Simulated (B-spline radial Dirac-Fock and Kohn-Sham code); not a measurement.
Ionisation of each subshell: At⁷⁺

System: the At⁷⁺ ion, configuration [Xe] 4f14 5d10, inside a Watson sphere of charge -7 and radius 2.4 Å (a model of the Madelung potential; inside it an electron's potential energy is raised by 42.0 eV); nuclear rms radius 5.5391 fm (A = 210).

These are calculated numbers from a radial atomic solver; the model is relaxed Dirac-Fock hole states (ΔSCF) with Breit and QED corrections and a finite nucleus. Electron correlation is not included. Energies are counted from the vacuum level.

All terms are in eV, carry their sign (relaxation lowers the binding energy) and add up to the binding energy; ⟨r⟩ is the mean radius of the orbital in the initial state.

```tsv
subshell	−ε (Koopmans)	relaxation	Breit	self-energy	vacuum polarisation	binding energy	⟨r⟩ (bohr)
K	96430.0	-94.76	-365.01	-249.54	55.88	95776.5	0.015
L1	17673.6	-55.69	-43.43	-38.75	8.26	17543.9	0.064
L2	16967.5	-60.94	-71.87	-2.04	0.70	16833.3	0.052
L3	14363.7	-56.24	-40.60	-3.37	-0.26	14263.3	0.061
M1	4420.8	-30.03	-8.26	-9.07	1.90	4375.3	0.165
M2	4102.8	-31.40	-14.07	-0.70	0.18	4056.8	0.156
M3	3508.8	-28.81	-7.35	-0.88	-0.08	3471.7	0.173
M4	2996.9	-32.17	-6.16	0.60	-0.09	2959.1	0.150
M5	2873.1	-31.28	-4.00	0.27	-0.08	2838.0	0.155
N1	1116.0	-11.69	-1.77	-2.33	0.49	1100.7	0.363
N2	975.6	-11.72	-3.11	-0.14	0.04	960.7	0.363
N3	825.3	-10.32	-1.38	-0.19	-0.02	813.4	0.397
N4	597.6	-10.35	-0.92	0.16	-0.02	586.5	0.399
N5	569.3	-9.92	-0.42	0.08	-0.02	559.1	0.409
N6	270.9	-10.21	0.11	0.12	-0.02	260.9	0.413
N7	264.2	-9.98	0.31	0.10	-0.02	254.6	0.419
O1	255.2	-2.47	-0.34	-0.51	0.11	252.0	0.797
O2	203.0	-2.22	-0.57	-0.02	0.01	200.2	0.840
O3	172.2	-1.76	-0.21	-0.03	-0.01	170.2	0.916
O4	93.63	-1.29	-0.08	0.03	0.00	92.29	1.061
O5	89.32	-1.16	0.00	0.02	0.00	88.17	1.093
```

For the deepest level, K (1s), the Breit terms make up -0.381 % of the binding energy, QED -0.202 % and orbital relaxation -0.099 %.
